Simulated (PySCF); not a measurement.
Members of one series of related molecules.

All values: PBE0/pcSseg-1 (PySCF) at GFN2-xTB geometries, gas phase, one conformer each.

Question: Rank by dipole moment, lowest first.
A. `[CH2:1]=[CH:2][CH2:3][C:4]1=[C:5]([F:6])[C:7](=[O:8])[SiH2:9][CH2:10]1` with C1–C2–C3–C4 117°, C2–C3–C4–C5 110°
B. `[CH2:1]=[CH:2][CH2:3][C:4]1=[CH:5][C:6](=[O:7])[SiH2:8][CH2:9]1` with C1–C2–C3–C4 -117°, C2–C3–C4–C5 -110°
C. `[CH2:1]=[CH:2][CH2:3][C:4]1=[CH:5][C:6](=[O:7])[SiH2:8][SiH2:9][CH2:10]1` with C1–C2–C3–C4 114°, C2–C3–C4–C5 113°, C4–C5–C6–O7 -145°, C5–C6–Si8–Si9 -28°, C6–Si8–Si9–C10 -14°, Si8–Si9–C10–C4 54°
D. `[CH2:1]=[CH:2][C:3](=[O:4])[C:5]1=[CH:6][C:7](=[O:8])[SiH2:9][CH2:10]1` with C1–C2–C3–O4 -6°, C2–C3–C5–C6 -39°
E. `[CH2:1]=[CH:2][CH2:3][C:4]1=[CH:5][O:6][C:7](=[O:8])[SiH2:9][CH2:10]1` with C1–C2–C3–C4 115°, C2–C3–C4–C5 106°, C4–C5–O6–C7 -17°, C5–O6–C7–O8 179°, O6–C7–Si9–C10 26°, C7–Si9–C10–C4 -37°
F. `[CH2:1]=[CH:2][CH2:3][C:4]1=[CH:5][C:6](=[O:7])[SiH2:8][C:9]1=[O:10]` with C1–C2–C3–C4 122°, C2–C3–C4–C5 -27°, C4–C5–C6–O7 -168°, C5–C6–Si8–C9 -14°, C6–Si8–C9–O10 -163°, C3–C4–C9–Si8 168°

Answer: F (1.81 D), D (2.28 D), C (3.73 D), B (4.16 D), E (4.37 D), A (4.73 D).

Question: Rank by the lowest IAO charge on any atom, lowest value first.
A. `C=CCC1=CC(=O)[SiH2][SiH2]1`
B. `C=CCCC1=CC(=O)[SiH2]C1`
C. `C=CCC1=CC(=O)[SiH2][SiH2]C1`
D. `C1(=O)C=C(CC=C)CC1`

Answer: B (-0.555 e), C (-0.532 e), D (-0.431 e), A (-0.393 e).

Question: Rank by HOMO–LUMO gap, highest first.
A. `C(CC1C[SiH2]C(OC=1)=O)=C`
B. `C(C=C)C1=CC([SiH2]C1=O)=O`
C. `CCCC1=CC(=O)[SiH2]C1`
D. `C=CCC1=CC(=O)[SiH2][SiH2]1`
E. `C=CCC1=CC(=O)CC1`
F. `O=C1[SiH2]CC([SiH2]C=C)=C1`

Answer: A (6.03 eV), E (5.68 eV), C (4.87 eV), D (4.69 eV), F (4.54 eV), B (3.96 eV).

All values together:

```
                     SMILES                           change    formula  μ (D)  HOMO (eV)  LUMO (eV)  lowest IAO charge (e)  highest IAO charge (e)  lowest Hirshfeld charge (e)  highest Hirshfeld charge (e)
      C=CCC1=CC(=O)[SiH2]C1                           parent   C7H10OSi   4.16      -6.48      -1.67             -0.558 (C)             +0.680 (Si)                   -0.249 (O)                   +0.337 (Si)
  C=CC(=O)C1=CC(=O)[SiH2]C1              CH2 replaced by C=O   C7H8O2Si   2.28      -6.84      -2.85             -0.555 (C)             +0.686 (Si)                   -0.235 (O)                   +0.345 (Si)
 C=C[SiH2]C1=CC(=O)[SiH2]C1                 C replaced by Si  C6H10OSi2   3.71      -6.58      -2.03             -0.549 (C)             +0.753 (Si)                   -0.240 (O)                   +0.340 (Si)
 C=CCC1=CC(=O)[SiH2][SiH2]1                 C replaced by Si  C6H10OSi2   3.40      -6.71      -2.02             -0.393 (O)             +0.410 (Si)                   -0.232 (O)                   +0.230 (Si)
  O=C1C=C(C/C=C\Cl)C[SiH2]1            H on C replaced by Cl  C7H9ClOSi   3.22      -6.55      -1.76             -0.558 (C)             +0.682 (Si)                   -0.248 (O)                   +0.339 (Si)
       CCCC1=CC(=O)[SiH2]C1  H2 added to a C-C multiple bond   C7H12OSi   4.45      -6.42      -1.54             -0.556 (C)             +0.679 (Si)                   -0.252 (O)                   +0.336 (Si)
    C=CCC1=CC(=O)[SiH2]C1=O              CH2 replaced by C=O   C7H8O2Si   1.81      -6.73      -2.76             -0.381 (O)             +0.624 (Si)                   -0.230 (O)                   +0.329 (Si)
     C=CCC1=COC(=O)[SiH2]C1       O inserted into a C-C bond  C7H10O2Si   4.37      -7.02      -0.99             -0.555 (C)             +0.706 (Si)                   -0.254 (O)                   +0.351 (Si)
     C=CCCC1=CC(=O)[SiH2]C1     CH2 inserted into a C-C bond   C8H12OSi   4.32      -6.41      -1.55             -0.555 (C)             +0.682 (Si)                   -0.251 (O)                   +0.337 (Si)
C=CCC1=CC(=O)[SiH2][SiH2]C1   SiH2 inserted into a Si-C bond  C7H12OSi2   3.73      -6.62      -1.82             -0.532 (C)             +0.445 (Si)                   -0.232 (O)                   +0.243 (Si)
   C=CCC1=C(F)C(=O)[SiH2]C1             H on C replaced by F   C7H9FOSi   4.73      -6.86      -1.95             -0.549 (C)             +0.697 (Si)                   -0.237 (O)                   +0.346 (Si)
           C=CCC1=CC(=O)CC1                 Si replaced by C     C8H10O   4.23      -6.97      -1.29             -0.431 (O)              +0.371 (C)                   -0.264 (O)                    +0.143 (C)
```

Conformers: `[CH2:1]=[CH:2][CH2:3][C:4]1=[CH:5][C:6](=[O:7])[SiH2:8][CH2:9]1` with C1–C2–C3–C4 -117°, C2–C3–C4–C5 -110°; `[CH2:1]=[CH:2][C:3](=[O:4])[C:5]1=[CH:6][C:7](=[O:8])[SiH2:9][CH2:10]1` with C1–C2–C3–O4 -6°, C2–C3–C5–C6 -39°; `[CH2:1]=[CH:2][SiH2:3][C:4]1=[CH:5][C:6](=[O:7])[SiH2:8][CH2:9]1` with C1–C2–Si3–C4 14°, C2–Si3–C4–C5 -102°; `[CH2:1]=[CH:2][CH2:3][C:4]1=[CH:5][C:6](=[O:7])[SiH2:8][SiH2:9]1` with C1–C2–C3–C4 -116°, C2–C3–C4–C5 -101°; `[O:1]=[C:2]1[CH:3]=[C:4]([CH2:5]/[CH:6]=[CH:7]\[Cl:8])[CH2:9][SiH2:10]1` with C3–C4–C5–C6 -107°, C4–C5–C6–C7 -112°; `[CH3:1][CH2:2][CH2:3][C:4]1=[CH:5][C:6](=[O:7])[SiH2:8][CH2:9]1` with C1–C2–C3–C4 180°, C2–C3–C4–C5 102°; `[CH2:1]=[CH:2][CH2:3][C:4]1=[CH:5][C:6](=[O:7])[SiH2:8][C:9]1=[O:10]` with C1–C2–C3–C4 122°, C2–C3–C4–C5 -27°, C4–C5–C6–O7 -168°, C5–C6–Si8–C9 -14°, C6–Si8–C9–O10 -163°, C3–C4–C9–Si8 168°; `[CH2:1]=[CH:2][CH2:3][C:4]1=[CH:5][O:6][C:7](=[O:8])[SiH2:9][CH2:10]1` with C1–C2–C3–C4 115°, C2–C3–C4–C5 106°, C4–C5–O6–C7 -17°, C5–O6–C7–O8 179°, O6–C7–Si9–C10 26°, C7–Si9–C10–C4 -37°; `[CH2:1]=[CH:2][CH2:3][CH2:4][C:5]1=[CH:6][C:7](=[O:8])[SiH2:9][CH2:10]1` with C1–C2–C3–C4 -123°, C2–C3–C4–C5 57°, C3–C4–C5–C6 -111°; `[CH2:1]=[CH:2][CH2:3][C:4]1=[CH:5][C:6](=[O:7])[SiH2:8][SiH2:9][CH2:10]1` with C1–C2–C3–C4 114°, C2–C3–C4–C5 113°, C4–C5–C6–O7 -145°, C5–C6–Si8–Si9 -28°, C6–Si8–Si9–C10 -14°, Si8–Si9–C10–C4 54°; `[CH2:1]=[CH:2][CH2:3][C:4]1=[C:5]([F:6])[C:7](=[O:8])[SiH2:9][CH2:10]1` with C1–C2–C3–C4 117°, C2–C3–C4–C5 110°; `[CH2:1]=[CH:2][CH2:3][C:4]1=[CH:5][C:6](=[O:7])[CH2:8][CH2:9]1` with C1–C2–C3–C4 118°, C2–C3–C4–C5 110°.

Q: Give the shifts from the parent, `C=CCC1=CC(=O)[SiH2]C1`.

A: 
| SMILES | change in μ (D) | change in HOMO (eV) | change in LUMO (eV) |
| --- | --- | --- | --- |
| C=CC(=O)C1=CC(=O)[SiH2]C1 | -1.88 | -0.36 | -1.18 |
| C=C[SiH2]C1=CC(=O)[SiH2]C1 | -0.45 | -0.10 | -0.36 |
| C=CCC1=CC(=O)[SiH2][SiH2]1 | -0.76 | -0.23 | -0.35 |
| O=C1C=C(C/C=C\Cl)C[SiH2]1 | -0.94 | -0.07 | -0.09 |
| CCCC1=CC(=O)[SiH2]C1 | +0.29 | +0.06 | +0.13 |
| C=CCC1=CC(=O)[SiH2]C1=O | -2.35 | -0.25 | -1.09 |
| C=CCC1=COC(=O)[SiH2]C1 | +0.21 | -0.54 | +0.68 |
| C=CCCC1=CC(=O)[SiH2]C1 | +0.16 | +0.07 | +0.12 |
| C=CCC1=CC(=O)[SiH2][SiH2]C1 | -0.43 | -0.14 | -0.15 |
| C=CCC1=C(F)C(=O)[SiH2]C1 | +0.57 | -0.38 | -0.28 |
| C=CCC1=CC(=O)CC1 | +0.07 | -0.49 | +0.38 |

Time and hardware: 12 timed runs behind this (PBE0/pcSseg-1 NMR shielding; inputs of 18 to 22 atoms) took 28 s to 3.3 min of wall time each (median 64 s), on one thread of various Intel Xeon processors. The hosts were shared with other jobs, which can slow a run.
